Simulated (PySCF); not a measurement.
A PySCF script (with the pyscf-properties extension) for the NMR shieldings of `InChI=1S/CH9FGe2Si2/c2-3-1-5-4-6-1/h1H,3-6H2`, on a GFN2-xTB geometry:

```python
import basis_set_exchange as bse
import numpy as np
from pyscf import gto, dft
from pyscf.prop import nmr

atoms = """
F     1.500866   -1.269242   -1.238121
Ge    2.086627   -0.020031   -0.134334
C     0.423995    0.698073    0.615969
Si   -0.574466   -0.772914    1.378772
Ge   -1.881522   -0.748678   -0.586894
Si   -0.691729    1.276085   -0.854874
H     3.002904   -0.835765    0.756709
H     2.893751    0.845416   -1.082619
H     0.675457    1.485321    1.325207
H    -1.247012   -0.283838    2.591459
H     0.259613   -1.916530    1.765375
H    -3.393765   -0.692467   -0.442776
H    -1.726929   -1.853978   -1.604578
H     0.064187    1.598035   -2.070987
H    -1.396391    2.498502   -0.440220
"""
names = dict.fromkeys(["F", "Ge", "C", "Si", "H"], "pcSseg-1")
basis = {el: gto.basis.parse(bse.get_basis(n, elements=[el], fmt="nwchem")) for el, n in names.items()}
mol = gto.M(atom=atoms, basis=basis, charge=0, verbose=0)
mf = dft.RKS(mol, xc="PBE0")
mf.grids.level = 2
mf.grids.alignment = dft.numint.BLKSIZE   # the property module wants whole blocks of grid points
mf.conv_tol = 1e-9
mf.kernel()

calc = nmr.RKS(mf)   # GIAO
C = mf.mo_coeff
Co = C[:, mf.mo_occ > 0]
resp = mf.gen_response(singlet=True, hermi=2)
def vind(x):   # induced exchange potential for any number of trial vectors
    d = np.einsum("pi,xij,qj->xpq", C, 2 * x.reshape(-1, C.shape[1], Co.shape[1]), Co, optimize=True)
    return np.einsum("xpq,pi,qj->xij", resp(d - d.transpose(0, 2, 1)), C, Co, optimize=True).ravel()
mo1, _ = nmr.rhf.solve_mo1(calc, with_cphf=vind)
sigma = calc.kernel(mo1)
for i, s in enumerate(sigma):   # ppm
    print("%2d %-2s %9.2f" % (i, mol.atom_pure_symbol(i), np.trace(s) / 3))
```

**Question.** What are the results?

**Answer.** 
```
 0 F     430.40
 1 Ge   1260.39
 2 C     186.64
 3 Si    390.60
 4 Ge   1620.55
 5 Si    390.02
 6 H      25.81
 7 H      25.82
 8 H      31.36
 9 H      26.63
10 H      26.70
11 H      27.53
12 H      27.30
13 H      26.69
14 H      26.62
```

These numbers come from an equivalent density-fitted implementation of the same equations, which agrees with the script to about 0.01 ppm for H and up to a few tenths of a ppm for heavy atoms, so last digits may differ.

Relativistic effects, spin–orbit coupling among them, are left out; they matter for Ge and for the light atoms bonded to it.

Size and cost of the density-fitted run: 209 basis functions, 81 s wall time on 1 thread of an Arm Neoverse N1, shared host; peak memory 1.1 GiB.
